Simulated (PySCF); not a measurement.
Two species compared at the same levels of theory.

First species: C5H6FP.
Atom-mapped SMILES: `[CH2:1]=[CH:2][CH2:3][P:4]1[CH:5]=[C:6]1[F:7]` (hydrogens: H8, H9 on C1; H10 on C2; H11, H12 on C3; H13 on C5)

Geometry (GFN2-xTB, Å), atoms numbered from 1 in this order:
```xyz
13
C5H6FP angstrom
C     -1.679    0.496    0.588
C     -0.859   -0.534    0.468
C     -0.356   -1.052   -0.829
P      1.436   -0.550   -1.204
C      1.538    1.152   -0.471
C      1.958    0.230    0.356
F      2.463    0.062    1.565
H     -2.062    1.016   -0.275
H     -2.012    0.851    1.548
H     -0.487   -1.038    1.351
H     -0.374   -2.145   -0.849
H     -0.961   -0.688   -1.664
H      1.391    2.200   -0.604
```

Second species: trimethyl phosphate, C3H9O4P.
Bonds: C1–O2, O2–P3, P3–O4 (double), P3–O5, O5–C6, P3–O7, O7–C8. Hydrogens: H9, H10, H11 on C1; H12, H13, H14 on C6; H15, H16, H17 on C8.

Levels: B3LYP/def2-SVPD for dipole moment, HOMO energy, LUMO energy, HOMO–LUMO gap, static isotropic polarisability and electronic spatial extent ⟨r²⟩ about the centre of nuclear charge; TDDFT B3LYP/def2-SVPD for lowest singlet excitation; TDA B3LYP/def2-SVPD for lowest triplet excitation (Tamm–Dancoff). Geometries: GFN2-xTB. Each structure is a single optimised conformer of the isolated species, non-relativistic unless stated; the electronic structure was computed with PySCF and density fitting.

Dipoles, sizes and rotational constants follow the conformer. The torsions of the flexible species, by atom-mapped SMILES:
- `[CH2:1]=[CH:2][CH2:3][P:4]1[CH:5]=[C:6]1[F:7]`: C1–C2–C3–P4 103°, C2–C3–P4–C5 -35°
- `[CH3:1][O:2][P:3](=[O:4])([O:5][CH3:6])[O:7][CH3:8]`: C1–O2–P3–O4 -40°, O2–P3–O5–C6 87°, O2–P3–O7–C8 -167°

Values for the first species:

| Quantity | Value |
| --- | --- |
| Dipole moment | 1.32 D |
| HOMO energy | -6.51 eV |
| LUMO energy | -0.65 eV |
| HOMO–LUMO gap | 5.86 eV |
| Lowest singlet excitation | 4.91 eV |
| Lowest triplet excitation (Tamm–Dancoff) | 4.08 eV |
| Static isotropic polarisability | 82.9 au |
| Electronic spatial extent ⟨r²⟩ about the centre of nuclear charge | 903 bohr² |

Task: Estimate the same properties for the second species, and the change in each.

Result: 
```
                                                         property      first      second  second less first
                                                    dipole moment     1.32 D      0.67 D            -0.65 D
                                                      HOMO energy   -6.51 eV    -8.33 eV           -1.82 eV
                                                      LUMO energy   -0.65 eV     0.24 eV           +0.89 eV
                                                    HOMO–LUMO gap    5.86 eV     8.57 eV           +2.71 eV
                                        lowest singlet excitation    4.91 eV     7.67 eV           +2.76 eV
                         lowest triplet excitation (Tamm–Dancoff)    4.08 eV     7.48 eV           +3.40 eV
                                  static isotropic polarisability    82.9 au     73.1 au            -9.8 au
electronic spatial extent ⟨r²⟩ about the centre of nuclear charge  903 bohr²  1125 bohr²         +222 bohr²
```

On the first: In atomic units the dipole is 0.52 e·bohr (1 au = 2.5417 D). The polarisability is 12.28 Å³ as a volume (1 au = 0.148185 Å³), or 1.38 au for each of the 60 electrons.

On the second: In atomic units the dipole is 0.26 e·bohr (1 au = 2.5417 D). A dipole of 0.67 D is allowed in C3, and pure rotational transitions are dipole-allowed.

Cost: of two timed runs behind this (TDDFT B3LYP/def2-SVPD; inputs of 13 to 17 atoms), the shorter took 41 s of wall time and the longer 95 s, on one thread (processor not recorded).
